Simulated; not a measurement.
Q: All-electron atom: Rn66+ in [Ar] 3d2 (the NIST ground configuration). Calculated with a radial shooting solver on a logarithmic mesh with Libxc functionals: scalar-relativistic Kohn-Sham, PBE, spin-polarised, spherical densities, finite nucleus; open shells are filled with parallel spins first (spin-orbit coupling, left out, can overturn this in heavy ions); Fermi nuclear charge, rms radius 5.6915 fm. Some entries of the table are withheld. Estimate them.

orbital  occ.  eigenvalue (hartree)  <r> (bohr)  r(max) (bohr)
1s up       1             -3811.683     0.01504       0.009127
1s down     1             -3811.677     0.01504       0.009127
2s up       1             -845.0792     0.06286        0.05327
2s down     1             -844.5956     0.06283        0.05325
2p up       3             -745.7089     0.05752        0.04473
2p down     3             -745.3089     0.05749        0.04471
3s up       1             -326.1159      0.1548         0.1459
3s down     1             -325.5357      0.1550         0.1460
3p up       3             -297.4077      0.1551         0.1456
3p down     3             -296.8313      0.1553         0.1457
3d up       2             -274.4121      0.1382         0.1167
3d down     0             -273.6703      0.1384         0.1168
4s up       0                   (1)      0.2942         0.2956
4s down     0                   (2)      0.2944         0.2959
4p up       0             -158.1545      0.3006         0.3032
4p down     0             -157.9454      0.3009         0.3035
4d up       0             -148.7687      0.2896            (3)
4d down     0             -148.5350      0.2899            (4)

A: 
(1) 4s up eigenvalue (hartree): -169.5669
(2) 4s down eigenvalue (hartree): -169.3540
(3) 4d up r(max) (bohr): 0.2893
(4) 4d down r(max) (bohr): 0.2897

Cost: the calculation behind this took 0.15 s on one thread (processor not recorded).
